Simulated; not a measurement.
Q: Spin polarisation of the 4d5 shell in the technetium ion Tc+. Start: [Kr] 4d(up 2.5, down 2.5) 5s(up 0.5, down 0.5); electrons of 4d are moved from spin down to spin up, other shells keep equal spins. Method: scalar-relativistic Kohn-Sham, PBE, spin-polarised, spherical densities, finite nucleus; Fermi nuclear charge, rms radius of each element as measured or else 0.836 A^(1/3) + 0.57 fm; computed with a radial shooting solver on a logarithmic mesh with Libxc functionals. Estimate the energy gained and the exchange splitting at a moment of 5 Bohr magnetons.

A: At moment 5 the spin-polarisation energy is -4.311 eV and the 4d exchange splitting 3.464 eV, that is 0.693 eV per Bohr magneton; E = -I m^2/4 would give I = 0.690 eV.

Run times: of two timed runs behind this, the shorter took 0.2 s of wall time and the longer 0.21 s, on one thread (processor not recorded).
